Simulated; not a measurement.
Consider the formal exchange of groups at a Ge–O bond: `C[O][Ge][OH]` + `C=C=N` → `[OH][GeH]` + `COC=C=N`.

Program: an electronic-structure code. Geometries: PBE0-D4/def2-TZVP. ΔE: electronic, gas phase. CCSD(T)/CBS adds triple-zeta CCSD(T) − MP2 to the extrapolated MP2 energy (def2 sets, frozen cores). This one scheme is used for every species. DFT in def2-TZVPP. For Ge outer-core shells are correlated without core-valence functions, which leaves a few kJ/mol of doubt a bond. Scalar relativity is left out up to krypton. One conformer a species, not always the lowest.

CCSD(T)/CBS gives +51.7 kcal/mol.

Q: Another level gave +52.2 kcal/mol. Which?
A. PBE/def2-TZVPP
B. r2SCAN-D4/def2-TZVPP
C. MP2/def2-TZVPP
D. ωB97X-V/def2-TZVPP

A: B. r2SCAN-D4 52.2, ωB97X-V 50.1, PBE 49.1, MP2/def2-TZVPP 53.8 kcal/mol.

Largest T1 diagnostic among the species: 0.016.

In def2-TZVPP, CCSD(T) changes the Hartree–Fock value by +1.0 kcal/mol (the triples alone add +0.3 kcal/mol) and MP2 changes it by +4.5 kcal/mol.

CCSD(T)/CBS has its own doubt, a few kJ/mol and more with outer-core shells, so smaller differences from it don't rank the levels.

Wall times of runs on species here (4 to 10 atoms): PBE0-D4/def2-TZVPP single point (4 runs), 0.6 to 3.2 s each; PBE0-D4/def2-TZVP relaxation (4 runs), 7.5 to 30 s each. They ran on 2 to 4 threads of various AMD EPYC and Arm Neoverse processors. The hosts were shared with other jobs. The program was a development build.
